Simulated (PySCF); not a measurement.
Orbital gap (eV) of eight silicon and germanium compounds: PBE beside HF, computed with PySCF for isolated molecules in the bases named; differences from unrounded values. The eight are the first of their class met in an unordered collection, after screening for sound electronic states; none was chosen by its value. Each molecule has one DFT geometry for both levels.

```
molecule                                                                                                                     basis     HF   PBE  difference
-----------------------------------------------------------------------------------------------------------------------  ---------  -----  ----  ----------
Ge(OMe)(SiH3) (CH6GeOSi), SMILES C[O][Ge][SiH3] (connectivity only; charge and spin as stated), neutral, multiplicity 1  def2-TZVP   8.88  2.01       -6.87
1-hydroxysilylpropan-2-one (C3H8O2Si), SMILES CC(=O)C[SiH2]O                                                             def2-TZVP  14.63  4.12      -10.51
C2H8OSi3, SMILES O[Si@H]1C=C[Si@@H]1[SiH3]                                                                               def2-TZVP  12.19  4.11       -8.08
CH₇F₂NSi₂, SMILES NC([SiH2]F)[SiH2]F                                                                                     def2-TZVP  13.22  4.54       -8.68
CH6ClFOSi2, SMILES C[Si@@](O)(Cl)[SiH2]F                                                                                 def2-TZVP  13.43  5.11       -8.32
C2H8F2Si2, SMILES C(F)(C[SiH2][SiH3])F                                                                                   def2-TZVP  13.96  6.31       -7.65
C3H11NSi2, SMILES N[SiH2]CC([SiH3])=C                                                                                    def2-TZVP  12.68  4.56       -8.13
ClH₆NSi₃, SMILES N1[SiH2][SiH]([SiH2]1)Cl                                                                                def2-TZVP  11.70  4.40       -7.30
```

PBE lies below HF in 8 and above it in 0 of the eight; the mean signed difference is -8.19 and the largest -10.51 eV.
